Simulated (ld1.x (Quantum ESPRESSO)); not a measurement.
Cm (Z = 96): TM semilocal pseudisation with PBE, scalar-relativistic reference atom.

Cm, norm-conserving Troullier–Martins (semilocal form), made with ld1.x (Quantum ESPRESSO) 7.5 (PBE, scalar-relativistic). Core [Xe] 4f14 5d10 5f7, reference 6s2 6p6 6d1 7s1 7p0 (charge +1). Waves: 6s (bound): rc 1.80 bohr; 6p (bound): rc 2.15 bohr; 6d (bound): rc 3.15 bohr. Local part: the d channel. Core correction: none.

Occupied shells without a wave of their own: 7s. They enter only through the test configuration that unscreens the potential.

Estimate the cutoffs (Ry, on a coarse ladder) from which the occupation-weighted sum of valence levels, in a spherical-Bessel basis at the reference potential, stays within 10 and 1 mRy of its value at 400 Ry.

50 Ry and 80 Ry.

Its largest configuration-test error is -938 meV (6s2 6p6 6d0 7s0 7p0). 1 of 7 tests not solved or not reliable. Not counted: 6s2 6p6 6d0 7s2 7p1 (pseudo-atom not self-consistent, printed error -29.6 eV).

The run behind this took 3.2 s on one thread (processor not recorded).
